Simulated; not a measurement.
Q: The mean radii <r> (bohr) of the occupied orbitals of an atom or ion are listed with their occupations. All-electron calculation, Dirac Kohn-Sham, BLYP, spin-unpolarised, spherical densities, finite nucleus; Fermi nuclear charge, rms radius of each element as measured or else 0.836 A^(1/3) + 0.57 fm. Program: a radial shooting solver on a logarithmic mesh with Libxc functionals.

| orbital | occ. | <r> |
|---|---|---|
| 1s1/2 | 2 | 0.01302 |
| 2s1/2 | 2 | 0.05375 |
| 2p1/2 | 2 | 0.04329 |
| 2p3/2 | 4 | 0.05391 |
| 3s1/2 | 2 | 0.1386 |
| 3p1/2 | 2 | 0.1297 |
| 3p3/2 | 4 | 0.1478 |
| 3d3/2 | 4 | 0.1269 |
| 3d5/2 | 6 | 0.1322 |
| 4s1/2 | 2 | 0.2788 |
| 4p1/2 | 2 | 0.2735 |
| 4p3/2 | 4 | 0.3001 |
| 4d3/2 | 2 | 0.2864 |

Name the element and its charge. Open shells, if any, fill j = l - 1/2 first.

A: Z = 95, americium, charge +57: Am57+ in [Kr] 4d2. The 1s radius gives Z: for a bare nucleus <r> = (2 gamma + 1)/(2Z) with gamma = sqrt(1 - (Z/c)^2), 0.01285 bohr for Z = 95, and screening makes it slightly larger (0.01302 here). The occupations add up to 38, and the charge is Z minus that.

The calculation behind this took 0.11 s of wall time on one thread (processor not recorded).
